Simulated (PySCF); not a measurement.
Isomers of C3H5N. Isolated molecules, 0 K electronic values unless said otherwise. One relaxed conformer stands for each flexible species; it need not be the lowest. Strings in code marks are SMILES.

Computed with PySCF with PBE-D3(BJ)/def2-TZVP // B3LYP-D3(BJ)/def2-TZVP. All candidates: neutral, multiplicity 1. 

* **LUMO**: -2.42 eV
* **HOMO–LUMO gap**: 3.76 eV
* **HOMO**: -6.17 eV

Task: Name which member has these values.
(A) `C#CCN`
(B) `C1=CNC1`
(C) `[H]/N=C\C=C` (C–C–C–N torsion 180°)
(D) `C=C=NC`

Result: C, `[H]/N=C\C=C` (C–C–C–N torsion 180°). The others give `C=C=NC`: -0.90 eV, 4.52 eV, -5.42 eV; `C1=CNC1`: -0.34 eV, 4.68 eV, -5.01 eV; `C#CCN`: -0.36 eV, 5.26 eV, -5.62 eV
